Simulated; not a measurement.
Reactions of C2H7InO2S, SMILES `C[O][In]([SH])[O]C`.

Computed with an electronic-structure code on PBE0-D4/def2-TZVP structures; ΔE is electronic, products minus reactants. CCSD(T)/CBS is the MP2 limit (def2-TZVPP, def2-QZVPP) plus CCSD(T) − MP2 in def2-TZVPP, frozen cores. This one scheme is used for every species. Open shells (•) are unrestricted, without spin–orbit coupling. def2 core potentials past Kr. For In outer-core shells are correlated without core-valence functions, which leaves a few kJ/mol of doubt a bond. One conformer a species, not always the lowest.

Question: Order these by ΔE at CCSD(T)/CBS, lowest first. (An estimate is asked.)
A. `C[O][In]([SH])[O]C` + `[SiH3]O[SiH2]S` → `C[O][In]([SH])[SH]` + `CO[SiH2]O[SiH3]`
B. `C[O][In]([SH])[O]C` + `N[SiH](O)Cl` → `C[O][In]([NH2])[SH]` + `CO[SiH](O)Cl`
C. `C[O][In]([SH])[O]C` + `C#CS` → `CC#CS` + `C[O][In]([OH])[SH]`
D. `C[O][In]([SH])[O]C` + CH₄ → `C[O][In]([CH3])[O]C` + H₂S
E. `C[O][In]([SH])[O]C` + `C[NH][AlH2]` → `C[O][InH][O]C` + `[AlH2][NH]CS`
F. `C[O][In]([SH])[O]C` → `C[O][In][SH]`• + `C[O]`•
G. `C[O][In]([SH])[O]C` + H₂ → `C[O][InH][O]C` + H₂S
H. `C[O][In]([SH])[O]C` + `FCSS` → `CSSCF` + `C[O][In]([OH])[SH]`

Answer: A (-1.20 eV), C (-0.88 eV), H (-0.72 eV), B (-0.38 eV), G (+0.67 eV), D (+1.04 eV), E (+1.29 eV), F (+3.35 eV).

Largest T1 diagnostic: 0.021, for `C[O][In][SH]`•.

Wall times of runs on species here: PBE0-D4/def2-TZVP vibrational analysis (18 runs), 0.15 s to 6.7 min each. They ran on 2 to 4 threads of various AMD EPYC, Arm Neoverse and Intel Xeon processors (where recorded), plus one NVIDIA H100 GPU for 2 of the runs. Some shared hosts and GPUs; development build.
